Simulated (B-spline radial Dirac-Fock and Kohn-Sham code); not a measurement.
## Dipole and non-dipole photoemission parameters of Rf 6d3/2

System: the free rutherfordium atom, configuration [Rn] 5f14 6d2 7s2 (predicted ground configuration); threshold 4.78 eV (orbital energy of the model). Calculated with an atomic code on a B-spline grid, using Dirac-Hartree-Slater photoionisation with a Latter tail; cross sections with all multipoles, angular parameters from the dipole term and its interference with E2.

For linearly polarised light dσ/dΩ = σ/(4π) [1 + β P₂(cos θ) + (δ + γ cos²θ) sin θ cos φ], with θ from the polarisation vector and φ the angle between the beam and the projection of the electron momentum on the plane normal to the polarisation.

```csv
hν (eV),σ (kb),β,γ,δ
58.8,287,1.047,0.079,0.017
60,270,1.065,0.081,0.016
66,202,1.152,0.089,0.014
80,110,1.347,0.084,0.005
100,51.8,1.588,0.011,-0.003
115,31.7,1.734,-0.038,0.001
150,11.9,1.895,0.102,0.012
201,4.12,1.429,0.542,-0.036
204,3.93,1.374,0.556,-0.039
248,2.33,0.413,0.520,-0.063
291,1.82,-0.352,0.246,-0.034
300,?,?,?,?
369,1.59,-0.763,-0.076,0.045
393,1.57,-0.745,-0.103,0.061
400,1.57,-0.734,-0.107,0.065
870,1.10,0.317,0.231,0.048
1000,0.967,0.476,0.249,0.032
1070,0.902,0.547,0.248,0.025
1100,0.875,0.575,0.246,0.023
1130,0.849,0.602,0.243,0.020
1253.6,0.752,0.699,0.225,0.012
1650,0.521,0.921,0.137,-0.002
2110,0.355,1.079,0.044,-0.003
2270,0.314,1.120,0.019,-0.002
3540,0.137,1.314,-0.037,0.019
5414.7,0.0552,1.424,0.134,0.051
8080,0.0210,1.468,0.536,0.084
9210,0.0149,1.471,0.714,0.096
10700,0.0100,1.467,0.943,0.110
12500,0.00652,1.457,1.208,0.125
```

Question: Give the values at 300 eV.

Answer: σ = 1.77 kb, β = -0.458, γ = 0.189, δ = -0.024.
